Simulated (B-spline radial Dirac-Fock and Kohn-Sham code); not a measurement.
## Md: scattering cross sections and density moments

System: atomic mendelevium, configuration 1s2 2s2 2p6 3s2 3p6 3d10 4s2 4p6 4d10 4f14 5s2 5p6 5d10 5f13 6s2 6p6 7s1 7p1 (an excited configuration).

These are calculated numbers from a radial finite-basis atomic code; the model is Dirac-Fock densities.

| Property | Result |
| --- | --- |
| Sum of ⟨r⟩ | 60.36 bohr |
| Sum of ⟨r²⟩ | 112.0 bohr² |
| Sum of ⟨1/r⟩ | 938.76 per bohr |
| Langevin diamagnetic susceptibility | -88.7 × 10⁻⁶ cm³/mol |
| Lamb shielding (α²/3)Σ⟨1/r⟩ | 16660 ppm |

Coherent scattering is the Thomson cross section weighted by f₀², without anomalous dispersion; incoherent scattering is Klein-Nishina weighted by S. The Lamb formula is the non-relativistic shielding expression. Electron correlation is left out.

```tsv
hν (keV)	coherent (b)	incoherent (b)	incoherent per electron (b)
1	6508	1.635	0.0162
2	6003	3.982	0.0394
5	4369	10.21	0.101
10	2680	17.93	0.178
30	795.0	33.11	0.328
100	128.3	40.74	0.403
200	39.09	37.34	0.370
1000	1.978	21.04	0.208
```

Incoherent scattering overtakes coherent scattering between 200 and 1000 keV.
